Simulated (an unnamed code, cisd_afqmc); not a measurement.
System: SiH, charge 0, doublet. SiH (SMILES [SiH], doublet).
B3LYP-D3(BJ)/def2-TZVP minimum from the unnamed code:
```xyz
2

Si     0.0000     0.0000    -0.1020
H      0.0000     0.0000     1.4276
```
Charge 0, spin multiplicity 2.

Total energies in cc-pV(T+d)Z, 5 correlated electrons, 5 frozen orbitals. UHF or UKS for unpaired electrons; spin-orbit terms are left out. Correlated methods leave the cores frozen. No relativity. The Monte Carlo rows (phaseless AFQMC, CISD trial, step 0.005/hartree) carry one-sigma bars that omit the constraint's bias. Outlying blocks are dropped, and bars are widened where a walk drifts. Over all cases where full CI ran beside it in this data, AFQMC minus full CI had a median of +0.1 mEh and passed +0.4 mEh in a tenth of the cases. Full CI freezes restricted core orbitals and the other rows unrestricted ones, which leaves a small offset even where coupled cluster is exact. The determinant of HSi ([SiH], doublet) is a saddle point of the SCF energy; a lower one exists, but only by about 0.01 mEh.

```
method         program         energy (Eh)  error against FCI (mEh)
----------  ----------  ------------------  -----------------------
HF             unnamed          -289.43970                   108.64
MP2            unnamed          -289.52025                    28.09
CCSD           unnamed          -289.54444                     3.90
CCSD(T)        unnamed          -289.54747                     0.87
CCSDT(Q)       unnamed          -289.54835                    -0.01
CCSDTQ         unnamed          -289.54836                    -0.02
AFQMC/CISD  cisd_afqmc  -289.5481 ± 0.0002                0.2 ± 0.2
FCI            unnamed          -289.54834                     0.00
```

Rough core times of the unnamed code's runs on a shared machine: CCSD(T) under 20 s, CCSDT(Q) under 20 s, CCSDTQ 2 min, FCI 60 s.
